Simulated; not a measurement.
# Telling isomers of C2H6FISi apart by their spectra

These gas-phase data were calculated for one isomer of C2H6FISi at B3LYP-D3(BJ)/def2-SVP (harmonic, unscaled wavenumbers; equilibrium rotational constants with average atomic masses):

```
rotational constants            : 2.794, 1.198, 0.8833 GHz
all wavenumbers above 1500 cm⁻¹ : 3118, 3110, 3079, 3031, 3024, 2260
```

Candidates:

(1) `C[Si](C)(F)I`, a singlet
(2) `CC[Si@H](F)I`, a singlet

Q: Which structure fits?

A: Candidate (2). The band at 2260 cm⁻¹ lies where the Si–H stretch is expected; (1) has no mode between 2000 and 2380 cm⁻¹.

The same quantities for all candidates:

```tsv
	rotational constants (GHz)	wavenumbers above 1500 cm⁻¹	E above the lowest, B3LYP-D3(BJ)/def2-SVP (kcal/mol)
(1)	3.344, 1.086, 1.058	3142, 3142, 3127, 3126, 3034, 3033	0.0
(2)	2.794, 1.198, 0.8833	3118, 3110, 3079, 3031, 3024, 2260	13.8
```

Harmonic stretches to hydrogen usually lie a few per cent above observed fundamentals. Each candidate is one conformer. Atoms past krypton carry core potentials. Programs: an electronic-structure code.

Run times: 4 timed runs behind this (inputs of 11 atoms) took 23 s to 3.2 min of wall time each, on 2 threads of Arm Neoverse V1. Launch command: `dft run input.yaml --threads 2 --pin off --max-ram 4350MiB --events-out events.jsonl --progress --plain --runs-dir runs`. The hosts were shared, so the times are rough. The program was a development build.
